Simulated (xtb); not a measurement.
H$_{3}$OSi, charge -1, singlet, at a GFN2-xTB geometry (a state made from the parent by changing its charge).

Here is a job for xtb.
```
$ xtb mol.xyz --gfn 2 --chrg -1 --gbsa toluene --json

# file mol.xyz
5

O      1.11329667    -0.00428073    -0.15043225
Si    -0.40739510     0.00156647     0.05504854
H     -1.09537136     1.34344815    -0.09927575
H     -0.89761417    -0.45334084     1.41538614
H     -1.20985646    -0.87779208    -0.88333201
```

Task: What does this run give for the total energy, HOMO-LUMO gap, partial charges in atom order?

Result: 
```yaml
total_energy: -7.6632 Eh
HOMO-LUMO gap: 7.55 eV
partial_charges_in_atom_order: O1 -0.63, Si2 0.44, H3 -0.27, H4 -0.27, H5 -0.27
```
